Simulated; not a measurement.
Species: Ac LXXVII. Configuration: [Ne] 3s2 3p1. Calculated with a radial shooting solver on a logarithmic mesh with Libxc functionals: Dirac Kohn-Sham, PBE, spin-unpolarised, spherical densities, finite nucleus; open shells fill j = l - 1/2 first; Fermi nuclear charge, rms radius 5.6697 fm.

Normalised radial functions P(r) = r R(r) (large component), r in bohr:

r	2p3/2	3s1/2	3p1/2
0.0007777	0.0125	0.4696	0.0728
0.0009653	0.0186	0.5427	0.0890
0.001198	0.0277	0.6237	0.1093
0.001487	0.0412	0.7121	0.1349
0.001831	0.0601	0.8025	0.1659
0.002272	0.0888	0.8991	0.2069
0.00282	0.1304	0.9935	0.2593
0.0035	0.1904	1.0783	0.3264
0.004343	0.2761	1.1427	0.4123
0.005348	0.3916	1.1718	0.5168
0.006637	0.5570	1.1500	0.6523
0.008237	0.7816	1.0535	0.8187
0.01022	1.0789	0.8595	1.0167
0.01269	1.4589	0.5493	1.2407
0.01562	1.9048	0.1349	1.4663
0.01939	2.4371	-0.3976	1.6801
0.02406	3.0011	-0.9771	1.8211
0.02986	3.5255	-1.4951	1.8147
0.03677	3.8971	-1.7889	1.5872
0.04563	4.0318	-1.7096	1.0468
0.05664	3.8203	-1.1118	0.1774
0.07029	3.2479	-0.0133	-0.9288
0.08724	2.4154	1.3401	-2.0357
0.1074	1.5539	2.4646	-2.7885
0.1333	0.8049	2.9960	-2.9653
0.1654	0.3240	2.6944	-2.4787
0.2053	0.0954	1.8207	-1.6055
0.2548	0.0191	0.9008	-0.7763
0.3138	0.0026	0.3246	-0.2774
0.3894	0.0002	0.0734	-0.0629
0.4833	0.0000	0.0098	-0.0085

2p3/2: eigenvalue -22661 eV, 0 radial nodes, <r> = 0.0572 bohr, 90 % of the charge inside 0.0926 bohr. 3s1/2: eigenvalue -10827.0 eV, 2 radial nodes at r = 0.0166, 0.0704 bohr, <r> = 0.143 bohr, 90 % of the charge inside 0.210 bohr. 3p1/2: eigenvalue -10608.3 eV, 1 radial node at r = 0.0588 bohr, <r> = 0.134 bohr, 90 % of the charge inside 0.200 bohr.

Time and hardware: the run behind this took 0.06 s of wall time on one thread (processor not recorded).
